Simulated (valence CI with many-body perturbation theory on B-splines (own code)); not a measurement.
## Th48+: magnetic and hyperfine properties of the levels

Computed by configuration interaction combined with many-body perturbation theory (CI+MBPT): six valence electrons over a frozen Dirac-Fock core [Kr], radial functions for each j: 7 s, 7 p, 8 d, 6 f, 4 g, 1 h, with the one-electron correlation potential Σ1 (screened to all orders), the two-electron term Σ2, the three-electron term Σ3, Breit, model QED; selected single and double excitations, second order for the rest, scaled by the run's own slope (own B-spline code, finite nucleus).

The last digits are not significant, and no measured levels were compared; by estimate large intervals hold to a few tenths of a per cent, small ones and those within an open d or f shell to about a per cent. Among the levels kept, up to 660 cm⁻¹ of a level comes from second order outside the variational space, and about a tenth of that is noise between levels of different J, which matters for small intervals. The list stops below the first excitations out of the core. Only levels of the ground parity were solved; by the run's estimate the other parity begins above the list, which can be wrong where configurations are misplaced.

A/g_I is the dipole constant over the nuclear g factor μ/I (μ in nuclear magnetons, uniformly magnetised nucleus), B/Q the quadrupole constant per barn. Both hold the static response of the core; the bare values leave it out. Large factors of s and p1/2 electrons are usually good to 5 to 10 %; those of open d and f shells near neutrality can be off by tens of per cent, and small factors of p3/2, d and f electrons come from cancelling terms and can be off by a factor of two or in sign, in half-filled shells by more. B is blank for J = 1/2, where it vanishes, and for nearly pure S terms. Energies count from the lowest level. Levels with J = 0 are left out.

Levels are named by their leading jj configuration (3d3/2^4 stands for four electrons in 3d with j = 3/2), which in mixed levels can hold well under half, so a name can repeat and another be missing. Letters in brackets count levels of one name in rising energy.

| Level | E (eV) | g | A/g_I (MHz) | A/g_I bare | B/Q (MHz/b) | B/Q bare |
| --- | --- | --- | --- | --- | --- | --- |
| (4d3/2^4 4d5/2^2) J=4 | 0.00 | 1.227 | 20500 | 21300 | 38900 | 37500 |
| (4d3/2^4 4d5/2^2) J=2 | 3.80 | 1.244 | 20100 | 21100 | -24500 | -23600 |
| (4d3/2^3 4d5/2^3) J=3 [a] | 46.35 | 1.329 | 11700 | 13100 | -1130 | -1230 |
| (4d3/2^3 4d5/2^3) J=4 [a] | 46.93 | 1.186 | 21500 | 22200 | 36900 | 35800 |
| (4d3/2^3 4d5/2^3) J=1 [a] | 48.81 | 1.241 | 22000 | 22900 | -14000 | -13400 |
| (4d3/2^3 4d5/2^3) J=5 | 51.24 | 1.130 | 26900 | 27300 | 21200 | 20600 |
| (4d3/2^3 4d5/2^3) J=6 | 51.60 | 1.100 | 30400 | 30700 | -42200 | -41000 |
| (4d3/2^3 4d5/2^3) J=2 [a] | 54.48 | 0.998 | 37300 | 37000 | -28300 | -27200 |
| (4d3/2^3 4d5/2^3) J=3 [b] | 55.38 | 1.066 | 32900 | 32900 | 4770 | 4350 |
| (4d3/2^3 4d5/2^3) J=1 [b] | 62.06 | 1.259 | 11300 | 12300 | 29300 | 28200 |
| (4d3/2^3 4d5/2^3) J=4 [b] | 62.53 | 1.052 | 34200 | 34200 | -36600 | -35500 |
| (4d3/2^3 4d5/2^3) J=2 [b] | 62.78 | 1.121 | 28000 | 28300 | 55700 | 53800 |
| (4d3/2^3 4d5/2^3) J=3 [c] | 63.13 | 1.059 | 33900 | 33900 | -47000 | -45300 |
| (4d3/2^2 4d5/2^4) J=2 [a] | 95.66 | 1.429 | 998 | 2870 | -12600 | -12200 |
| (4d3/2^2 4d5/2^4) J=4 [a] | 98.98 | 1.105 | 28500 | 28700 | 10400 | 10300 |
| (4d3/2^2 4d5/2^4) J=3 [a] | 100.11 | 1.203 | 19800 | 20600 | -13400 | -12900 |
| (4d3/2^2 4d5/2^4) J=5 | 101.37 | 1.090 | 31100 | 31300 | -28500 | -27400 |
| (4d3/2^2 4d5/2^4) J=6 | 103.37 | 1.053 | 33900 | 33900 | -39600 | -38100 |
| (4d3/2^2 4d5/2^4) J=3 [b] | 104.45 | 0.986 | 38800 | 38500 | -652 | -607 |
| (4d3/2^2 4d5/2^4) J=1 | 104.89 | 0.981 | 39700 | 39300 | -12700 | -12200 |
| (4d3/2^2 4d5/2^4) J=4 [b] | 106.65 | 1.042 | 35600 | 35500 | 1060 | 877 |
| (4d3/2^2 4d5/2^4) J=2 [b] | 107.05 | 1.050 | 34400 | 34400 | -27300 | -26500 |
| (4d3/2^2 4d5/2^4) J=2 [c] | 112.98 | 0.903 | 46100 | 45300 | 2820 | 2810 |
| (4d3/2^2 4d5/2^4) J=4 [c] | 115.37 | 1.156 | 24300 | 24800 | -46000 | -44400 |
| (4d3/2^2 4d5/2^4) J=2 [d] | 123.49 | 1.030 | 35100 | 35000 | 42100 | 40700 |
| (4d3/2 4d5/2^5) J=1 | 148.69 | 1.495 | -7030 | -4850 | -8360 | -8010 |
| (4d3/2 4d5/2^5) J=4 | 155.28 | 1.033 | 35500 | 35400 | -8570 | -7880 |
| (4d3/2 4d5/2^5) J=2 | 157.75 | 1.170 | 23900 | 24500 | -49300 | -47800 |
| (4d3/2 4d5/2^5) J=3 | 158.85 | 1.066 | 32400 | 32400 | -42500 | -41000 |

Q: Take the isotope of mass number 229, with I = 5/2, μ = 0.46 μN and Q = 3.11 b. What is the hyperfine structure of (4d3/2^4 4d5/2^2) J=4?

A: From the table A = 3770 MHz, B = 121000 MHz. Shifts from the centre of gravity in MHz: F = 3/2: 12300, F = 5/2: -13900, F = 7/2: -37000, F = 9/2: -43400, F = 11/2: -15500, F = 13/2: 68000.

Time and hardware: the run behind this took 20 min on one thread of Intel Xeon at 2.3 GHz. The host was shared, so the time is rough.
